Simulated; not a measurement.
Correlation energies from several functionals, in hartree. Species: K4+ [Ne] 3s2 3p3; Fr75+ [Ne] 3s2; Sn3+ [Kr] 4d10 5s1. Calculated with a radial shooting solver on a logarithmic mesh with Libxc functionals: non-relativistic Kohn-Sham, exchange-only PBE, spin-polarised, spherical densities, point nucleus. Every spin shell is full or empty, so the densities are truly spherical. Functionals are evaluated on that one density, not self-consistently.

| functional | K4+ | Fr75+ | Sn3+ |
|---|---|---|---|
| PW92 | -1.2613 | -1.6983 | -4.6193 |
| Wigner | -0.71588 | -0.67082 | -2.5171 |
| PBEsol | -0.67426 | -0.62291 | -2.9010 |
| P86 | -0.65866 | -1.1055 | -2.9030 |
| AM05 | -1.1446 | -1.5353 | -4.3068 |
| SCAN | -0.57388 | -0.53885 | -2.5523 |
| r2SCAN | -0.57967 | -0.54450 | -2.5662 |
| B95 | -0.69730 | -0.93233 | -3.1430 |

Run times: 3 timed runs behind this took 0.09 to 0.2 s of wall time each, on one thread (processor not recorded).
